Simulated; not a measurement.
Geometry optimisation, DFT PBEsol, scalar-relativistic, plane waves, PAW.

Input:

```yaml
crystal:
  lattice:
    - [6.68, 0.0, 0.0]
    - [-3.34, 5.78505, 0.0]
    - [0.0, 0.0, 14.15]
  atoms:
    - { symbol: Ta, position: [0.0, 0.0, 0.1819788] }
    - { symbol: S, position: [0.3333333, 0.1666667, 0.2932862] }
    - { symbol: S, position: [0.3333333, 0.1666667, 0.0706714] }
    - { symbol: Ta, position: [0.0, 0.5, 0.1819788] }
    - { symbol: S, position: [0.3333333, 0.6666667, 0.2932862] }
    - { symbol: S, position: [0.3333333, 0.6666667, 0.0706714] }
    - { symbol: Ta, position: [0.5, 0.0, 0.1819788] }
    - { symbol: S, position: [0.8333333, 0.1666667, 0.2932862] }
    - { symbol: S, position: [0.8333333, 0.1666667, 0.0706714] }
    - { symbol: Ta, position: [0.5, 0.5, 0.1819788] }
    - { symbol: S, position: [0.8333333, 0.6666667, 0.2932862] }
    - { symbol: S, position: [0.8333333, 0.6666667, 0.0706714] }
    - { symbol: "N", position: [-0.0036072, -0.0068826, 0.3561837] }
    - { symbol: O, position: [-0.0036072, -0.0068826, 0.439576] }
basis:
  ecutwfc: 420.0
kpoints:
  mp_grid: { grid: [4, 4, 1] }
hamiltonian:
  xc: pbesol
scf:
  occupations: { method: gaussian, width: 0.1 }
  lower_state_search: "off"
relax:
  f_tol: 0.03
  max_steps: 60
  adjacent_minimum: "off"
```

Launched with:

```bash
$ dft run input.yaml --threads 4 --pin off --max-ram 10240MiB --backend cpu --events-out ev --progress --plain --runs-dir out
```

Task: Where does it end, and by what steps?

Result: The forces met the threshold. The force dipped under the threshold on the way, but the program's further checks kept it going. Limits of this set-up: coarse k mesh, slab without dipole correction, odd electron count without spin. After 20 steps the energy has fallen by 1.687 eV; O14 moved furthest, 1.27 Å. Parted: Ta1–N13 (2.47 → 3.46 Å).

```csv
step,energy less start (eV),largest force component (eV/Å),accepted
0,0.0000,2.353,yes
1,-0.4159,1.977,yes
2,-0.7354,2.177,yes
3,-1.0488,0.866,yes
4,-1.4357,0.739,yes
5,-1.6312,0.234,yes
6,-1.6354,0.672,yes
7,-1.6479,0.082,yes
8,-1.6481,0.838,yes
9,-1.6568,0.541,yes
10,-1.6636,0.045,yes
11,-1.6636,0.046,yes
12,-1.6689,0.634,yes
13,-1.6719,0.881,yes
14,-1.6839,0.045,yes
15,-1.6839,0.045,yes
16,-1.6652,0.216,no
17,-1.6858,0.025,yes
18,-1.6863,0.187,yes
19,-1.6867,0.065,yes
20,-1.6868,0.007,yes
```

```xyz
14
Lattice="6.6800 0.0000 0.0000 -3.3400 5.7851 0.0000 0.0000 0.0000 14.1500" Properties=species:S:1:pos:R:3
Ta 0.112 0.158 2.423
S 1.757 1.032 4.024
S 1.800 1.055 0.903
Ta -1.504 2.955 2.499
S 0.104 3.962 4.040
S 0.105 3.957 0.932
Ta 3.436 0.092 2.479
S 5.108 1.021 4.025
S 5.098 1.059 0.923
Ta 1.721 2.948 2.480
S 3.418 3.988 3.949
S 3.453 3.939 0.990
N -0.315 -0.384 5.812
O -0.915 -0.795 6.682
```

Whether the end is a true minimum wasn't checked by a vibrational analysis.

Run time: 84 s on 4 threads of Intel(R) Xeon(R) Platinum 8488C (Sapphire Rapids), on a shared host, peak memory 1.3 GiB.
